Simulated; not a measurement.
Pu XC, 5 electrons, occupied as [He] 2s2 3p1 (not the ground configuration). All-electron calculation, Dirac Kohn-Sham, PBEsol, spin-unpolarised, spherical densities, finite nucleus; open shells fill j = l - 1/2 first; Fermi nuclear charge, rms radius 5.8948 fm. Program: a radial shooting solver on a logarithmic mesh with Libxc functionals.

Unscreened Slater integrals over Kohn-Sham orbitals (hartree). Large and small components are both included. Empty in this configuration: 3p3/2.

| integral | value |
|---|---|
| F0(3p1/2,3p1/2) | 7.7653 |
| F0(3p1/2,2s1/2) | 9.9643 |
| G1(3p1/2,2s1/2) | 0.91260 |
| F0(3p1/2,1s1/2) | 12.678 |
| G1(3p1/2,1s1/2) | 1.2110 |
| F0(3p1/2,3p3/2) | 7.2712 |
| G2(3p1/2,3p3/2) | 3.2941 |
| F0(2s1/2,2s1/2) | 17.244 |
| F0(2s1/2,1s1/2) | 25.444 |
| G0(2s1/2,1s1/2) | 3.5076 |
| F0(2s1/2,3p3/2) | 9.0201 |
| G1(2s1/2,3p3/2) | 0.76218 |
| F0(1s1/2,1s1/2) | 72.957 |
| F0(1s1/2,3p3/2) | 10.731 |
| G1(1s1/2,3p3/2) | 1.1604 |
| F0(3p3/2,3p3/2) | 6.8891 |
| F2(3p3/2,3p3/2) | 3.3746 |

Timing: the calculation behind this took 0.03 s of wall time on one thread (processor not recorded).
